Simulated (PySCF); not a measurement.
How methods differ on the ionisation energy of Hs⁹²⁺

Hs⁹²⁺ [Ne] 3s2 3p4 (3P) → Hs⁹³⁺ [Ne] 3s2 3p3 (4S), as a difference of total energies. All numbers are calculated (PySCF 2.14, scalar relativity by spin-free X2C-1e, in an uncontracted even-tempered set (16 s from 37 bohr⁻², ratio 2.5; 13 p from 48 bohr⁻², ratio 2.5; 4 d from 190 bohr⁻², ratio 2.7; 4 f from 280 bohr⁻², ratio 2.7)). Correlated levels: outer shells: 1s2 frozen; virtual orbitals above 40 to 60 times the deepest correlated orbital energy dropped. The calculations carry no spin-orbit coupling.

```csv
method,ionisation energy (eV)
UHF,15263.4
MP2 (outer shells),15265.0
SCS-MP2 (outer shells),15265.0
CCSD (outer shells),15265.0
CCSD(T) (outer shells),15265.0
```

Spin-orbit coupling is strong in these open shells (close to jj coupling). The scalar numbers leave it out and a first-order estimate fails, so it can dominate the gap to the real levels.

The ground level that NIST lists for one species does not belong to the high-spin term computed here, so part of any gap is the choice of state.

Breit and QED terms and the two-electron picture change are absent.

For comparison: 14600 ± 400 eV (theoretical estimate listed by NIST; NIST Atomic Spectra Database, ionization energies).
